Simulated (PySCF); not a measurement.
## Whose spectrum? (annulene and dehydroannulene)

All values: TDA CAM-B3LYP/6-31G*, gas phase, PySCF SCF with an in-house response code, fitting set def2-universal-JFIT up to Ne and JKFIT beyond, grid level 1 (kernel 0), vertical, one conformer each, geometries GFN2-xTB; core orbitals frozen in the response, virtual orbitals above 1.5 Eh left out. The lowest 5 to 6 singlets were sought, and the brightest is taken among them. The runs took 5 to 70 CPU minutes each on shared server CPUs.

One system has its HOMO at -7.03 eV, its LUMO at -0.08 eV and these singlet states:

```csv
state,eV,f
S1,4.36,0.000
S2,4.61,0.000
S3,4.65,0.215
S4,4.65,0.215
S5,4.75,0.158
S6,4.76,0.145
```

Which is it?
A. C1#Cc2ccccc2C#Cc2ccccc2C#Cc2ccccc21 (C24H12)
B. C1#Cc2ccccc2C#Cc2ccccc2C#Cc2ccccc2C#Cc2ccccc21 (C32H16)
C. C1#Cc2ccccc2C#Cc2ccccc2C#Cc2ccccc2C#Cc2ccccc2C#Cc2ccccc2C#Cc2ccccc21 (C48H24)

B.

How do the candidates compare?


```json
{"system": "C1#Cc2ccccc2C#Cc2ccccc2C#Cc2ccccc21", "HOMO / eV": "-6.51", "LUMO / eV": "-0.83", "S1 / eV": "3.17", "f(S1)": "0.000", "brightest state sought / eV": "4.83"}
{"system": "C1#Cc2ccccc2C#Cc2ccccc2C#Cc2ccccc2C#Cc2ccccc21", "HOMO / eV": "-7.03", "LUMO / eV": "-0.08", "S1 / eV": "4.36", "f(S1)": "0.000", "brightest state sought / eV": "4.65"}
{"system": "C1#Cc2ccccc2C#Cc2ccccc2C#Cc2ccccc2C#Cc2ccccc2C#Cc2ccccc2C#Cc2ccccc21", "HOMO / eV": "-6.15", "LUMO / eV": "-0.67", "S1 / eV": "3.29", "f(S1)": "0.000", "brightest state sought / eV": "3.52"}
```

Hardware used for the timed run behind this: 4 threads of Arm Neoverse N1. The host was shared with other jobs.
